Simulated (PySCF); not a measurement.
Computed structure and properties of [Nd(MeCOO)]2+

System: [Nd(MeCOO)]2+ (singlet in the valence; each metal's 4f electrons, 3 of them, lie in its core potential, out of spins and levels); start: template (Cs). Method: PySCF 2.14.0, RKS TPSS, Nd lcecp-1-SVP with ECP49, O def2-SVP, C def2-SVP, H def2-SVP; non-relativistic Hamiltonian with scalar-relativistic core potentials where named; density fitting; no spin-orbit coupling.

Input of the relaxation:

```python
mol = gto.M(atom='''
Nd     0.00000     0.00000    -0.86984
O      1.10000     0.00000     1.40016
O     -1.10000     0.00000     1.40016
C      0.00000     0.00000     2.03016
C      0.00000     0.00000     3.54016
H     -1.02770     0.00000     3.90346
H      0.51380    -0.89000     3.90346
H      0.51380     0.89000     3.90346''',
    basis={'Nd': 'lcecp-1-SVP', 'O': 'def2-SVP', 'C': 'def2-SVP', 'H': 'def2-SVP'},
    ecp={'Nd': 'lcecp-1-SVP'},
    charge=2, spin=0)
mf = dft.RKS(mol, xc='TPSS')
mf.grids.atom_grid = (50, 194)  # f atoms: unpruned, at least (60, 302)
mf = mf.density_fit()  # fitting sets: Nd AutoAux, O def2-universal-JKFIT, C def2-universal-JKFIT, H def2-universal-JKFIT
mf.conv_tol = 1e-08; mf.max_cycle = 55
mf.kernel(dm0)  # dm0: converged density of the start geometry
# quasi-Newton relaxation in Cartesian coordinates to a largest gradient under 0.00045 Eh/bohr, steps kept in the point group
```

Run from Python with OMP_NUM_THREADS=2; the lines above give its settings. Where DIIS fails, smearing, a level shift and second-order steps follow.
It took 41 s on 2 threads of Arm Neoverse V1, on a shared host, from the converged density of the start.

Course of the relaxation:

```
step  energy above end (eV)  largest force component within the symmetry (eV/Å)
   0                 1.1814                                               4.051
   1                 0.5925                                               3.722
   2                 0.0933                                               2.570
   3                 0.0217                                               1.005
   4                 0.0004                                               0.088
   5                 0.0001                                               0.029
   6                 0.0000                                               0.020
```

Relaxed geometry (Cs):

```xyz
8

Nd    0.0173    0.0000   -0.5731
O     1.0903    0.0000    1.3187
O    -1.1027    0.0000    1.2983
C    -0.0155    0.0000    2.0393
C    -0.0265    0.0000    3.5036
H    -1.0534    0.0000    3.8951
H     0.5452   -0.8810    3.8647
H     0.5452    0.8810    3.8647
```

```json
{"contact": "Nd1–O2 (MeCOO)", "Å": "2.175"}
```

On the finer grid (75, 302):

```
HOMO                                                          : -17.71 eV
LUMO                                                          : -13.50 eV
Dipole about the centre of mass                               : 2.21 D
Set of Mulliken populations of Nd1 outside the core potential : s 2.12, p 6.08, d 0.91, f 0.06
D3(BJ) dispersion energy (not in the energies)                : -0.193 eV
```

| atom | Mulliken (e) | Löwdin (e) | spin (e) |
| --- | --- | --- | --- |
| Nd1 | 1.83 | 1.69 | 0.00 |
| O2 | -0.32 | -0.13 | 0.00 |
| O3 | -0.32 | -0.12 | 0.00 |
| C4 | 0.31 | 0.24 | 0.00 |
| C5 | 0.05 | -0.01 | 0.00 |
| H6 | 0.14 | 0.09 | 0.00 |
| H7 | 0.15 | 0.12 | 0.00 |
| H8 | 0.15 | 0.12 | 0.00 |

The 4f levels lie in the core potential and are missing. Their spin isn't counted.

No frequency check is given here. The steps kept the symmetry Cs of the start, so a lower state may lie off it.

Taking off one MeCOO (charge -1, singlet; the rest: singlet) in vacuum, both parts rigid, costs 24.85 eV; the small basis without counterpoise inflates it. Most of it is the attraction of opposite charges; other ways to part are cheaper, and one spin state was tried for the rest.

Rigid scan of MeCOO along the line from its metal, all other atoms held (where the atom bridges, its other bond changes as well):

(distance to the donors' midpoint (Å), energy (eV)): (1.58, 1.469), (1.68, 0.582), (1.78, 0.130), (1.88, 0.000), (1.98, 0.102), (2.08, 0.367), (2.28, 1.177)

One start shape was tried, so this needn't be the lowest isomer.

An lcecp potential fixes the number of 4f electrons, so in runs with it no electron can move into or out of that shell.
